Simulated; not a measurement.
Basis-set extrapolation for `BB(C)F` (PBE0-D4/def2-TZVP geometry, frozen core). Multiplicity 1, RHF reference.

|  | def2-TZVPP | def2-QZVPP |
| --- | --- | --- |
| HF | -189.692560 | -189.701273 |
| MP2 correlation | -0.618211 | -0.666242 |
| CCSD(T) correlation | -0.677991 | not run |

Energies in hartree. Use E(X) = E(∞) + A·exp(−7.88·√X) for Hartree–Fock and E(X) = E(∞) + B·X^(−2.97) for correlation, with X = 3 and 4, and add CCSD(T) minus MP2 of the smaller set to the MP2 limit.

**Question.** What is the CCSD(T) energy at the basis-set limit?

**Answer.** HF limit: -189.701273 + (-0.008713) × 0.13774 = -189.70247. MP2 limit: -0.666242 + (-0.048031) × 0.74074 = -0.70182. Higher-order term: -0.677991 − (-0.618211) = -0.05978. Total: -190.46407 hartree, 245.5 kJ/mol below CCSD(T)/def2-TZVPP.

Wall times of runs on this molecule (9 atoms): PBE0-D4/def2-TZVPP single point, 2 s; PBE0-D4/def2-TZVP vibrational analysis, 75 s. They ran on 2 threads of AMD EPYC 7B13. The hosts were shared, so the times are rough. The program was a development build.
